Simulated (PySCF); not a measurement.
**Two-component Hartree-Fock for Db⁷²⁺ (dubnium, charge +72)**

Start: [Ar] 3d10 4s2 4p3; 4p1/2 filled at m_j = -1/2, +1/2; 4p3/2 filled at m_j = +3/2. Calculated with PySCF 2.14 in an even-tempered Gaussian basis (15 s from 15 bohr⁻², ratio 2.8; 14 p from 20 bohr⁻², ratio 2.8; 8 d from 35 bohr⁻², ratio 2.8; 4 f from 81 bohr⁻², ratio 3): generalised Hartree-Fock with the X2C-1e Hamiltonian and a Gaussian nucleus; one run each with spin-orbit coupling (SO) switched off, then screened by Boettger's factors.

| spinor shell | electrons | ε, spin-free (eV) | ε, screened SO (eV) | weight of nominal j (screened SO) | rms radius, screened SO (bohr) |
| --- | --- | --- | --- | --- | --- |
| 1s1/2 | 2 | -166856.3 | -166647.8 | 1.000 | 0.0123 |
| 2s1/2 | 2 | -37022.6 | -36950.0 | 1.000 | 0.0499 |
| 2p1/2 | 2 | -30199.5 | -35961.3 | 1.000 | 0.0411 |
| 2p3/2 | 4 | -30199.5 | -28376.9 | 1.000 | 0.0525 |
| 3s1/2 | 2 | -13177.0 | -13148.3 | 1.000 | 0.127 |
| 3p1/2 | 2 | -11290.2 | -12714.4 | 1.000 | 0.119 |
| 3p3/2 | 4 | -11290.2 | -10812.1 | 1.000 | 0.140 |
| 3d3/2 | 4 | -9982.6 | -10182.9 | 1.000 | 0.120 |
| 3d5/2 | 6 | -9982.6 | -9825.8 | 1.000 | 0.125 |
| 4s1/2 | 2 | -6346.8 | -6337.4 | 1.000 | 0.265 |
| 4p1/2 | 2 | -5703.1 | -6168.1 | 1.000 | 0.254 |
| 4p3/2 | 1 | -5703.1 | -5526.1 | 1.000 | 0.276 |

```csv
quantity,spin-free,screened SO
E (hartree),-34561.77136,-34801.25985
M_J,3/2,3/2
⟨J²⟩,3.750,3.750
⟨L²⟩,0.000,2.872
⟨S²⟩,3.750,1.678
```

Each row is a mean over spinors that exchange with the open shell spreads, by up to 20.787 eV (4s1/2).

Breit and QED terms are absent; they matter most for the inner s and p1/2 levels.

Densities and radii are taken from the X2C orbitals without a picture-change correction, which distorts them close to the nucleus.

Without spin-orbit coupling the j labels of p, d and f shells carry no meaning; the spin-free column gives the mean over the occupied spinors of each nl shell.

Of two timed runs behind this, the shorter took 9.6 s of wall time and the longer 16 s, on one thread of Arm Neoverse V1. The hosts were shared, so the times are rough. Work shared with other runs, such as the integrals, isn't counted.
